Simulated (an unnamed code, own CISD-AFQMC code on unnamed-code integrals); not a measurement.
Constitutional and geometric isomers with formula H4B2Si. Isolated molecules, 0 K electronic values unless said otherwise. One relaxed conformer stands for each flexible species; it need not be the lowest. Strings in code marks are SMILES.

Quantity: electronic energy of isomers of H4B2Si relative to `B1B[SiH2]1`, in kcal/mol. All species are taken as singlets. For `B=B[SiH3]` this is probably not the ground state, since the parent diborene HBBH is a triplet; its singlet DFT solution is unstable or spin-contaminated, and the geometry comes from it. AFQMC values (own CISD-AFQMC code on the unnamed code integrals) carry a statistical error of up to ±0.35 kcal/mol (one standard error) and the bias of the phaseless constraint.

Level 1: frozen-core phaseless AFQMC with a CISD trial state/cc-pVDZ // B3LYP-D3(BJ)/def2-TZVP (own CISD-AFQMC code on the unnamed code integrals)
Level 2: B3LYP/cc-pVTZ // B3LYP-D3(BJ)/def2-TZVP (unnamed code)
Level 3: PBE/cc-pVTZ // B3LYP-D3(BJ)/def2-TZVP (unnamed code)
Level 4: r2SCAN/cc-pVTZ // B3LYP-D3(BJ)/def2-TZVP (unnamed code)

| species | level 2 | level 3 | level 4 |
|---|---|---|---|
| `BB=[SiH2]` | 11.8 | 17.3 | 17.0 |
| `[H]/B=[SiH]\B` | 19.1 | 23.8 | 23.3 |
| `B=B[SiH3]` | 39.2 | 48.6 | 46.7 |

Problem. What does level 1 give for each?

Solution. 
- `BB=[SiH2]`: 11.9
- `[H]/B=[SiH]\B`: 16.4
- `B=B[SiH3]`: 36.5
